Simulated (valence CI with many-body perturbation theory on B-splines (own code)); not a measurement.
# Bk⁸³⁺: calculated level list

Calculated by configuration interaction combined with many-body perturbation theory (CI+MBPT): four valence electrons over a frozen Dirac-Fock core [Ne], radial functions for each j: 9 s, 9 p, 8 d, 6 f, 3 g, 1 h, with the one-electron correlation potential Σ1, the two-electron term Σ2, the three-electron term Σ3, Breit, model QED; selected CI, second order for the rest, scaled by the run's own slope (own B-spline code, finite nucleus).

No measured spectrum was set against this ion. As an estimate, large intervals hold to a few tenths of a per cent, small ones and those within an open d or f shell to about a per cent.

Levels 1 to 45 of 45, with energies above the lowest level, (3s^2 3p1/2^2) J=0. "Leading %" is the weight of the configuration and term that name the level; weights of strongly mixed levels are sums over their largest components and can fall short, so below about 35 % the name and the second component can differ from the true leading terms, or belong to a minority configuration. In the jj column 3d3/2^4 stands for four electrons in 3d with j = 3/2. Lifetimes count E1, E2, E3, M1 and M2 decay at the calculated energies, and are blank where another channel may lead or the interval is too uncertain; long ones can be off by a factor of two.

| No. | Configuration | Term | J | E (× 10³ cm⁻¹) | Leading % | Leading jj | Lifetime |
| --- | --- | --- | --- | --- | --- | --- | --- |
| 1 | 3s2.3p2 | 3P | 0 | 0.00 | 67 | 3s^2 3p1/2^2 (100 %) |  |
| 2 | 3s2.3p2 | 3P | 1 | 10929 | 100 | 3s^2 3p1/2 3p3/2 (100 %) | 69.3 ps |
| 3 | 3s2.3p2 | 1D | 2 | 11026 | 66 | 3s^2 3p1/2 3p3/2 (100 %) | 1.08 ns |
| 4 | 3s.3p3 | 3P° | 2 | 13099 | 48 | 3s 3p1/2^2 3p3/2 (97 %) | 15.7 ps |
| 5 | 3s.3p3 | 1P° | 1 | 13354 | 23 | 3s 3p1/2^2 3p3/2 (71 %) | 185 fs |
| 6 | 3s2.3p.3d | 3F° | 2 | 13433 | 74 | 3s^2 3p1/2 3d3/2 (98 %) | 42.4 ps |
| 7 | 3s2.3p.3d | 3D° | 1 | 14023 | 36 | 3s^2 3p1/2 3d3/2 (71 %) | 16.0 fs |
| 8 | 3s.3p2.3d | 3D | 1 | 15658 | 48 | 3s 3p1/2^2 3d3/2 (100 %) | 8.34 ps |
| 9 | 3s.3p2.3d | 3D | 2 | 15748 | 30 | 3s 3p1/2^2 3d3/2 (100 %) | 8.40 ps |
| 10 | 3s2.3p.3d | 3P° | 2 | 15946 | 47 | 3s^2 3p1/2 3d5/2 (99 %) | 719 fs |
| 11 | 3s2.3p.3d | 3F° | 3 | 15975 | 47 | 3s^2 3p1/2 3d5/2 (100 %) | 913 fs |
| 12 | 3s.3p2.3d | 3D | 3 | 18120 | 39 | 3s 3p1/2^2 3d5/2 (100 %) | 875 fs |
| 13 | 3s.3p2.3d | 3D | 2 | 18287 | 26 | 3s 3p1/2^2 3d5/2 (99 %) | 824 fs |
| 14 | 3s2.3p2 | 3P | 2 | 22050 | 65 | 3s^2 3p3/2^2 (99 %) | 15.9 ps |
| 15 | 3s2.3p2 | 1S | 0 | 22280 | 67 | 3s^2 3p3/2^2 (99 %) | 20.3 ps |
| 16 | 3s.3p3 | 3D° | 2 | 23888 | 49 | 3s 3p1/2 3p3/2^2 (94 %) | 166 fs |
| 17 | 3s.3p3 | 3D° | 3 | 24116 | 95 | 3s 3p1/2 3p3/2^2 (95 %) | 239 fs |
| 18 | 3s.3p3 | 3P° | 0 | 24206 | 78 | 3s 3p1/2 3p3/2^2 (78 %) | 161 fs |
| 19 | 3s.3p3 | 1D° | 2 | 24349 | 46 | 3s 3p1/2 3p3/2^2 (60 %) | 78.6 fs |
| 20 | 3s.3p3 | 3P° | 1 | 24384 | 24 | 3s 3p1/2 3p3/2^2 (70 %) | 107 fs |
| 21 | 3s.3p3 | 3P° | 1 | 24553 | 34 | 3s 3p1/2 3p3/2^2 (99 %) | 24.4 fs |
| 22 | 3s2.3p.3d | 3F° | 3 | 24797 | 48 | 3s^2 3p3/2 3d3/2 (95 %) | 37.6 fs |
| 23 | 3s2.3p.3d | 3P° | 1 | 24924 | 37 | 3s^2 3p3/2 3d3/2 (70 %) | 17.7 fs |
| 24 | 3s2.3p.3d | 3P° | 0 | 24925 | 78 | 3s^2 3p3/2 3d3/2 (78 %) | 23.0 fs |
| 25 | 3s2.3p.3d | 3D° | 2 | 24944 | 30 | 3s^2 3p3/2 3d3/2 (55 %) | 14.5 fs |
| 26 | 3s.3p2.3d | 5F | 2 | 26265 | 35 | 3s 3p1/2 3p3/2 3d3/2 (87 %) | 786 fs |
| 27 | 3s.3p2.3d | 5D | 0 | 26320 | 77 | 3s 3p1/2 3p3/2 3d3/2 (97 %) | 3.52 ps |
| 28 | 3s.3p2.3d | 5D | 1 | 26344 | 48 | 3s 3p1/2 3p3/2 3d3/2 (100 %) | 1.25 ps |
| 29 | 3s.3p2.3d | 5F | 3 | 26411 | 40 | 3s 3p1/2 3p3/2 3d3/2 (99 %) | 1.10 ps |
| 30 | 3p4 | 3P | 2 | 26597 | 34 | 3p1/2^2 3p3/2^2 (51 %) | 98.4 fs |
| 31 | 3s.3p2.3d | 3G | 4 | 26612 | 33 | 3s 3p1/2 3p3/2 3d3/2 (99 %) | 8.04 ps |
| 32 | 3s.3p2.3d | 3F | 2 | 26752 | 50 | 3s 3p1/2 3p3/2 3d3/2 (83 %) | 74.4 fs |
| 33 | 3p4 | 1S | 0 | 26779 | 39 | 3p1/2^2 3p3/2^2 (59 %) | 84.2 fs |
| 34 | 3s2.3p.3d | 3F° | 4 | 26806 | 99 | 3s^2 3p3/2 3d5/2 (99 %) | 40.9 ps |
| 35 | 3s.3p2.3d | 3D | 3 | 26863 | 29 | 3s 3p1/2 3p3/2 3d3/2 (99 %) | 33.7 fs |
| 36 | 3s.3p2.3d | 3P | 1 | 26920 | 27 | 3s 3p1/2 3p3/2 3d3/2 (99 %) | 31.8 fs |
| 37 | 3s2.3p.3d | 1D° | 2 | 26930 | 44 | 3s^2 3p3/2 3d5/2 (99 %) | 1.02 ps |
| 38 | 3s.3p2.3d | 3G | 3 | 26949 | 34 | 3s 3p1/2 3p3/2 3d3/2 (99 %) | 30.6 fs |
| 39 | 3s.3p2.3d | 3D | 1 | 26964 | 47 | 3s 3p1/2 3p3/2 3d3/2 (99 %) | 27.8 fs |
| 40 | 3s.3p2.3d | 3D | 2 | 26999 | 19 | 3s 3p1/2 3p3/2 3d3/2 (80 %) | 20.6 fs |
| 41 | 3s2.3p.3d | 3D° | 3 | 27147 | 67 | 3s^2 3p3/2 3d5/2 (98 %) | 430 fs |
| 42 | 3s.3p2.3d | 3F | 2 | 27252 | 21 | 3s 3p1/2 3p3/2 3d3/2 (55 %) | 16.2 fs |
| 43 | 3s2.3p.3d | 1P° | 1 | 27278 | 61 | 3s^2 3p3/2 3d5/2 (98 %) | 578 fs |
| 44 | 3s.3p2.3d | 3D | 1 | 27298 | 37 | 3s 3p1/2 3p3/2 3d3/2 (99 %) | 15.2 fs |
| 45 | 3s2.3d2 | 3P | 0 | 27337 | 23 | 3s^2 3d3/2^2 (35 %) | 19.4 fs |

The ionisation energy to 3s2.3p 2P°_1/2 of the next ion comes out as 13093 eV (NIST: 13090 ± 190 eV (theoretical)). All 45 levels together are meant to be complete up to 27676 × 10³ cm⁻¹.

Time and hardware: the calculation behind this took 31 s on one thread of Arm Neoverse V1. The host was shared with other jobs.
